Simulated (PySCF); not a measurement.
Ranking problems on computed properties.

Species are written as SMILES; each is one conformer at its optimised geometry, gas phase, non-relativistic unless stated; the electronic structure was computed with PySCF and density fitting.

Dipoles, sizes and rotational constants follow the conformer. The torsions of the flexible species, by atom-mapped SMILES:
- `[CH:1]#[C:2][Si@@H:3]1[CH2:4][C@H:5]1[CH2:6][F:7]`: C4–C5–C6–F7 157°
- `[CH3:1][O:2]/[C:3]([Cl:4])=[CH:5]\[C:6](=[O:7])[Cl:8]`: C1–O2–C3–Cl4 1°, C3–C5–C6–O7 -1°
- `[CH3:1][CH:2]([CH3:3])[C:4](=[O:5])[OH:6]`: C1–C2–C4–O5 34°, H–O6–C4–C2 -178°
- `[CH3:1][P:2]([CH3:3])[C:4]([F:5])=[C:6]([F:7])[F:8]`: C1–P2–C4–F5 50°

**Question.** Rank by HOMO–LUMO gap, lowest first (wB97X-D/def2-SVPD at GFN2-xTB geometries).
A. `C1[Si@@H](C=C(C=1)F)C`
B. `CC(C)C(=O)O`
C. `C#C[C@@H]1C[SiH2][C@H]1F`
D. `CO/C(Cl)=C\C(=O)Cl`
E. `C#C[Si@@H]1C[C@H]1CF`
F. `C#C[Si@@H]1CC[C@@H]1F`

**Answer.** A (8.83 eV), D (9.22 eV), E (9.85 eV), F (10.67 eV), C (10.89 eV), B (12.02 eV).

**Question.** Give the two extremes of that set in kcal/mol.

**Answer.** `C[Si@H]1C=CC(F)=C1`: 204 kcal/mol; `CC(C)C(=O)O`: 277 kcal/mol.

**Question.** Rank by static isotropic polarisability, lowest first (wB97X-D/def2-SVPD at GFN2-xTB geometries).
A. `C#C[Si@@H]1CC[C@@H]1F`
B. `FC[C@H]1[Si@H](C#C)C1`
C. `CO/C(Cl)=C\C(=O)Cl`
D. `CC(C)C(=O)O`
E. `CP(C)C(F)=C(F)F`

**Answer.** D (56.1 au), E (77.2 au), A (81.1 au), B (85.7 au), C (90.4 au).

**Question.** By how much do the two ends of that ranking differ?

**Answer.** By 34.3 au, between `CO/C(Cl)=C\C(=O)Cl` and `CC(C)C(=O)O`.

**Question.** Rank by lowest singlet excitation, lowest first (TDDFT wB97X-D/def2-SVPD at GFN2-xTB geometries).
A. `C#C[Si@@H]1C[C@H]1CF`
B. `CO/C(Cl)=C\C(=O)Cl`
C. `C1C(=C[Si@@H](C)C=1)F`
D. `C#C[Si@@H]1CC[C@@H]1F`
E. `C#C[C@@H]1C[SiH2][C@H]1F`
F. `CP(C)C(F)=C(F)F`

**Answer.** C (4.49 eV), B (4.59 eV), A (5.59 eV), D (5.94 eV), F (6.25 eV), E (6.44 eV).

**Question.** Rank by lowest triplet excitation (Tamm–Dancoff), highest first (TDA wB97X-D/def2-SVPD at GFN2-xTB geometries).
A. `C#C[Si@@H]1CC[C@@H]1F`
B. `CC(C)C(=O)O`
C. `C1=CC(=C[Si@H]1C)F`
D. `CO/C(Cl)=C\C(=O)Cl`
E. `C#C[Si@@H]1C[C@H]1CF`

**Answer.** B (5.48 eV), A (5.01 eV), E (4.52 eV), D (3.36 eV), C (2.82 eV).

**Question.** By how much do the two ends of that ranking differ?

**Answer.** By 2.66 eV, between `CC(C)C(=O)O` and `C[Si@H]1C=CC(F)=C1`.

**Question.** Rank by HOMO energy, lowest first (wB97X-D/def2-SVPD at GFN2-xTB geometries).
A. `CP(C)C(F)=C(F)F`
B. `C[Si@H]1C=CC(F)=C1`
C. `CC(C)C(=O)O`
D. `C#C[Si@@H]1C[C@H]1CF`
E. `CO/C(Cl)=C\C(=O)Cl`

**Answer.** C (-10.03 eV), E (-9.45 eV), A (-9.15 eV), D (-8.71 eV), B (-8.60 eV).

**Question.** Give the two extremes of that set in hartree.

**Answer.** `CC(C)C(=O)O`: -0.368 Eh; `C[Si@H]1C=CC(F)=C1`: -0.316 Eh.

**Question.** Rank by electronic spatial extent ⟨r²⟩ about the centre of nuclear charge, lowest first (wB97X-D/def2-SVPD at GFN2-xTB geometries).
A. `C#C[Si@@H]1CC[C@@H]1F`
B. `CO/C(Cl)=C\C(=O)Cl`
C. `C#C[Si@@H]1C[C@H]1CF`
D. `CP(C)C(F)=C(F)F`
E. `CC(C)C(=O)O`
F. `C[Si@H]1C=CC(F)=C1`
G. `C#C[Si@@H]1CC[C@H]1F`

**Answer.** E (596 bohr²), A (944 bohr²), F (964 bohr²), G (1016 bohr²), C (1156 bohr²), D (1233 bohr²), B (1725 bohr²).

**Question.** By how much do the two ends of that ranking differ?

**Answer.** By 1129 bohr², between `CO/C(Cl)=C\C(=O)Cl` and `CC(C)C(=O)O`.

The pairwise dispersion term of wB97X-D wasn't added to the energies; at a given geometry it leaves orbitals and properties as they are.

Time and hardware: 8 timed runs behind this (TDDFT wB97X-D/def2-SVPD; inputs of 12 to 14 atoms) needed 24 s to 1.8 min of wall time each (median 61 s), on one thread of Arm Neoverse N1 or Arm Neoverse V1 (where recorded). Some hosts were shared with other jobs, which can slow a run.
